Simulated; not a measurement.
Input (PBE0/def2-TZVPD):

Input:
```yaml
crystal:
  periodic: [false, false, false]
  atoms:
    - {symbol: C, position_ang: [-0.00000000, -0.00000000, -2.03845764]}
    - {symbol: C, position_ang: [-0.00000000, -0.00000000, -0.79131676]}
    - {symbol: C, position_ang: [0.00000000, 0.00000000, 0.56764548]}
    - {symbol: C, position_ang: [0.00000000, 0.00000000, 1.78765060]}
    - {symbol: H, position_ang: [0.00000000, 0.00000000, 2.84686993]}
basis:
  gaussian:
    orbitals: def2-TZVPD
hamiltonian:
  xc: {name: PBE0}
total_charge: -1
output: {forces: true}
```

Output:

```
WARN dft: RAYON_NUM_THREADS=1 ignored (pool sized by the plan → 1); use --threads N
Functional definition: PBE0
integrals: 0.04 GiB planned
747 factors; their error is unknown
mean field: 0.52 GiB planned
mean field evaluation 1: about -4153.4386 eV, gradient 3.5e1 eV
mean field evaluation 2: about -4148.7170 eV, gradient 5.0e1 eV
mean field evaluation 4: about -4156.6206 eV, gradient 3.5e0 eV
mean field evaluation 8: about -4156.6488 eV, gradient 1.3e-1 eV
mean field evaluation 16: about -4156.6615 eV, gradient 3.3e-5 eV
mean field -4156.66149404 eV, -152.7544924197 hartree, gradient 3.3e-5 eV, S^2 0.000000; 0 other end points of the search recorded, 0 dependent functions left out
the calculation of the forces begins
reference -4156.66152100 eV, -152.7544934104 hartree; 13, 13 occupied and 144, 144 virtual orbitals, 747 factors
Total energy: -4156.66152100 eV, -152.7544934104 hartree
Atom 0 at    -0.000000    -0.000000    -2.038458 Å, force    -0.000000    -0.000000    -0.032198 eV/Å
Atom 1 at    -0.000000    -0.000000    -0.791317 Å, force    -0.000000     0.000000     0.006964 eV/Å
Atom 2 at     0.000000     0.000000     0.567645 Å, force     0.000000     0.000000     0.049374 eV/Å
Atom 3 at     0.000000     0.000000     1.787651 Å, force    -0.000000    -0.000000    -0.127972 eV/Å
Atom 4 at     0.000000     0.000000     2.846870 Å, force     0.000000     0.000000     0.103832 eV/Å
Dipole moment:     0.000000    -0.000000     1.248196 e Å
```
